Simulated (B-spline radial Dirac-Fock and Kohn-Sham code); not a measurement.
Scattering functions of Ho⁶⁶⁺

System: the Ho⁶⁶⁺ ion in the configuration 1s1.

Calculated with a radial B-spline solver, using relativistic Hartree-Fock (Dirac-Fock) wave functions, averaged over the configuration. f₀ is the Fourier transform of the spherical electron density, S the Waller-Hartree incoherent function, and s = sin θ/λ.

| s (Å⁻¹) | f₀ | S |
| --- | --- | --- |
| 0 | 1.000 | 0.000 |
| 0.09 | 1.000 | 0.000 |
| 0.11 | 1.000 | 0.000 |
| 0.13 | 1.000 | 0.000 |
| 0.16 | 1.000 | 0.000 |
| 0.2 | 1.000 | 0.000 |
| 0.25 | 1.000 | 0.001 |
| 0.3 | 1.000 | 0.001 |
| 0.37 | 0.999 | 0.001 |
| 0.46 | 0.999 | 0.002 |
| 0.56 | 0.999 | 0.003 |
| 0.69 | 0.998 | 0.004 |
| 0.85 | 0.997 | 0.006 |
| 1.04 | 0.995 | 0.009 |
| 1.28 | 0.993 | 0.014 |
| 1.58 | 0.990 | 0.021 |
| 1.94 | 0.984 | 0.031 |
| 2.39 | 0.976 | 0.047 |
| 2.93 | 0.965 | 0.069 |
| 3.61 | 0.947 | 0.103 |
| 4.44 | 0.922 | 0.150 |
| 5.45 | 0.886 | 0.215 |
| 6.71 | 0.835 | 0.302 |

f₀ starts at the number of electrons, 1. The sum of ⟨r²⟩ over the electrons is 0.0005726 bohr².
